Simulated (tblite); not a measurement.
Compound: C5H12Si2.
Numbering: `[CH:1]#[C:2][C@@H:3]([SiH3:4])[C@H:5]([CH3:6])[SiH3:7]` (hydrogens: H8 on C1; H9 on C3; H10, H11, H12 on Si4; H13 on C5; H14, H15, H16 on C6; H17, H18, H19 on Si7)

The geometry is computed with GFN2-xTB (gas phase).

Problem. Give the optimised bond lengths and angles.

Solution. 
```
                     bond  length (bohr)
                    C1≡C2          2.264
                    C2–C3          2.729
                   C3–Si4          3.632
                    C3–C5          2.909
                    C5–C6          2.883
                   C5–Si7          3.615
                    C1–H8          1.982
                    C3–H9          2.074
Si4–H10, Si4–H11, Si4–H12          2.766
                   C5–H13          2.072
   C6–H14, C6–H15, C6–H16          2.058
Si7–H17, Si7–H18, Si7–H19          2.766
```

Bonds in one row agree within 0.02 bohr and their mean is given. A selection of angles:
```
      angle  degrees
   C2–C1–H8    178.4
   C1–C2–C3    177.4
  C2–C3–Si4    107.2
   C2–C3–C5    110.1
   C2–C3–H9    107.8
  Si4–C3–C5    114.9
  Si4–C3–H9    107.9
   C5–C3–H9    108.7
 C3–Si4–H10    109.2
 C3–Si4–H12    108.1
H10–Si4–H11    110.4
   C3–C5–C6    111.4
  C3–C5–Si7    110.8
  C3–C5–H13    107.4
  C6–C5–Si7    110.4
  C6–C5–H13    107.9
 Si7–C5–H13    108.8
  C5–C6–H14    110.6
 H14–C6–H15    108.2
 C5–Si7–H17    110.7
 C5–Si7–H18    108.1
 C5–Si7–H19    108.6
H17–Si7–H18    109.9
```

Torsions: C2–C3–C5–C6 -172° (antiperiplanar).

Si7 (SiH3 silicon) is tetrahedral (angles from 108.1° to 110.7°). Of the pairs four or more bonds apart, Si4···H15 is among the closest relative to their van der Waals radii: 2.81 Å, 85 % of the sum of Bondi's values. The 4 C–C bonds span 1.198 Å (C1≡C2, drawn triple) to 1.539 Å (C3–C5, drawn single), a spread of 0.341 Å. Si4 (SiH3 silicon) is tetrahedral (angles from 108.1° to 110.4°).

Point group: C1 (no symmetry element, even within 0.4 Å). Its GFN2-xTB frequencies are all real (lowest 46 cm⁻¹). The numbers are those of one conformer. 3 starts were optimised and ended at 0.00, 0.16 and 0.16 kcal/mol (GFN2-xTB); the lowest of these is shown.

On an Arm Neoverse N1 with one thread, shared host with 64 logical CPUs at a one-minute load of 61, this took 2.2 s of wall time. That covers the optimisation of the geometry.
